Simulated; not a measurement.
The gradient vanishes at this geometry of Ge2H8Si (drawn as [GeH3][SiH2][GeH3]).

```xyz
11

Ge     1.6095     0.9250     0.7353
Si    -0.0865    -0.7679     0.6475
Ge    -1.5524    -0.3822    -1.1973
H      3.0210     0.3041     0.6045
H      1.4247     1.9374    -0.4218
H      1.5435     1.7080     2.0687
H     -0.8728    -0.7614     1.9222
H      0.5519    -2.1155     0.5070
H     -2.2228     1.0064    -1.0591
H     -2.6646    -1.4557    -1.2852
H     -0.7513    -0.3982    -2.5220
```
Charge 0, spin multiplicity 1.

**Question.** Is this stationary point a minimum or a saddle point for PBE-D3(BJ)/def2-TZVP, restricted as run? Give the evidence from the Hessian.

**Answer.** First-order saddle, 80i cm⁻¹. Modes (cm⁻¹): 80i, 68, 86, 298, 306, 375, 393, 413, 486, 515, 652, 664, 768, 778, 849, 850, 852, 855, 892, 2068, 2072, 2082, 2085, 2085, 2088, 2146, 2160. The lowest imaginary mode moves mainly H6, H4, H5. Stepping along it and relaxing lowers the energy by 0.030 eV: the bonds are kept (that point against this one: another conformation, Ge–Si–Ge–H torsions 59/60/179/180° against 0/59/60/120/180°), and the point group is then C2v (minimum). The finite-difference Hessian keeps the D3 coordination weights fixed.
